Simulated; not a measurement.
All-electron atom: No55+ in [Kr] 4d10 4f1.

All-electron calculation, scalar-relativistic Kohn-Sham, LB94 model potential, spin-polarised, spherical densities, finite nucleus; open shells are filled with parallel spins first (spin-orbit coupling, left out, can overturn this in heavy ions); Fermi nuclear charge, rms radius 5.9 fm (estimated from 0.836 A^(1/3) + 0.57 fm). Program: a radial shooting solver on a logarithmic mesh with Libxc functionals.

Energy parts (Ry):
part                    energy
kinetic             86049.7181
electron-nucleus  -167920.3879
Hartree             14053.4171
(The LB94 potential has no energy functional, so no total or exchange-correlation energy is given.)

Orbitals (lengths in bohr, moments of r in powers of bohr; r(max) is where P^2 peaks):
orbital	occ.	eigenvalue (Ry)	<1/r>	r(max)
1s down	1	-11263.36	150.0	0.006625
1s up	1	-11263.36	150.0	0.006625
2s down	1	-2365.185	35.44	0.04079
2s up	1	-2365.180	35.44	0.04079
2p down	3	-1925.811	27.68	0.03609
2p up	3	-1925.806	27.68	0.03609
3s up	1	-769.1564	12.98	0.1162
3s down	1	-769.1443	12.98	0.1162
3p up	3	-649.3024	10.86	0.1216
3p down	3	-649.2753	10.86	0.1216
3d up	5	-562.8343	9.928	0.09989
3d down	5	-562.8190	9.930	0.09989
4s up	1	-339.1638	6.035	0.2505
4s down	1	-338.9475	6.033	0.2505
4p up	3	-297.0523	5.228	0.2696
4p down	3	-296.8538	5.226	0.2696
4d up	5	-263.1255	4.812	0.2670
4d down	5	-262.9295	4.811	0.2670
4f up	1	-233.8174	4.541	0.2178
4f down	0	-233.6278	4.542	0.2177

The highest occupied level is 4f up at -3181.2 eV. Spin moment in Bohr magnetons: 1. The electron density at the nucleus is 1.638e+07 e/bohr^3 (large components only). The density falls to 0.001 e/bohr^3 at r = 0.80 bohr. The spin density at the nucleus is -11.10 e/bohr^3 (1s 0.12, 2s 4.66, 3s -54.96, 4s 39.08). Summed over all electrons, <r^2> = 1.957 bohr^2, which gives a Langevin (diamagnetic) susceptibility term of -1.55 x 10^-6 cm^3/mol. For comparison, the ionisation energy in NIST's Atomic Spectra Database is 3140 eV (theoretical). In exact Kohn-Sham theory the highest level is minus the ionisation energy, but local and semilocal functionals leave it too shallow, through self-interaction and a potential that decays too fast; potentials with the right tail come closer.

The calculation behind this needed 0.25 s of wall time on one thread (processor not recorded).
